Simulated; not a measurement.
Born–Oppenheimer molecular dynamics of H₁₂O₄Si₅ (21 atoms, charge 0, multiplicity 1). It starts from a relaxed structure.

Computed with RHF/STO-3G.

```yaml
ensemble: NVT, Nosé–Hoover chain
time_step: 1 fs
steps_asked: 100
set_temperature: 700 K
thermostat: time constant 100 fs, chain length 3 (defaults)
seed: 228267
```

First frame:

```xyz
21
Properties=species:S:1:pos:R:3
Si -0.635 -0.517 0.177
O -0.540 -0.847 1.760
Si -0.879 0.120 3.052
H -2.280 0.346 3.170
H -0.417 -0.540 4.225
H -0.221 1.380 2.941
O 0.799 -0.094 -0.434
Si 2.178 -0.961 -0.669
H 1.944 -2.092 -1.503
H 3.137 -0.114 -1.290
H 2.702 -1.427 0.573
O -1.653 0.725 -0.011
Si -2.218 1.456 -1.375
H -3.281 0.696 -1.943
H -2.707 2.745 -1.020
H -1.194 1.598 -2.356
O -1.169 -1.844 -0.581
Si -1.781 -3.239 0.050
H -0.773 -3.976 0.735
H -2.846 -2.973 0.959
H -2.278 -4.026 -1.026
```

(1) What does the run give?

(2) What happens to the structure?

(3) How do temperature and energy run in time?

Answers

(1) All steps were run.

```yaml
steps_done: 100
time_covered: 100 fs
mean_temperature_over_the_second_half: 416 K
spread_of_the_potential_energy_over_the_second_half: 8.8 meV per atom
mean_potential_energy_of_the_second_half_above_the_start: 45.4 meV per atom
```

The conserved energy stayed within 1.3 meV per atom of its start (net change 1.3 meV per atom), so the integration is sound. The mean temperature of the second half is 41 % below the set value. A run of 0.1 ps of so small a system gives no equilibrium averages. Limits of this set-up: minimal basis.

(2) The same pairs are bonded in the first frame and the last. Pairs count as bonded within 1.25 times the sum of covalent radii (0.12 Å more for H–H). This is one draw of velocities; another would differ in detail.

(3) 
| time (fs) | T (K) | potential energy less start (eV) | conserved less start (meV/atom) |
| --- | --- | --- | --- |
| 0 | 700 | 0.000 | 0.00 |
| 8 | 259 | 1.107 | 1.13 |
| 16 | 475 | 0.574 | 0.58 |
| 24 | 395 | 0.782 | 0.53 |
| 32 | 262 | 1.137 | 1.22 |
| 40 | 599 | 0.315 | 0.20 |
| 48 | 274 | 1.166 | 1.14 |
| 56 | 522 | 0.583 | 0.56 |
| 64 | 402 | 0.917 | 0.54 |
| 72 | 345 | 1.114 | 1.08 |
| 80 | 480 | 0.815 | 0.27 |
| 88 | 362 | 1.168 | 1.01 |
| 96 | 430 | 1.050 | 0.78 |

Run time: 7.4 min on 1 thread of Intel(R) Xeon(R) Platinum 8488C (Sapphire Rapids), with other jobs on the host, peak memory 0.24 GiB.
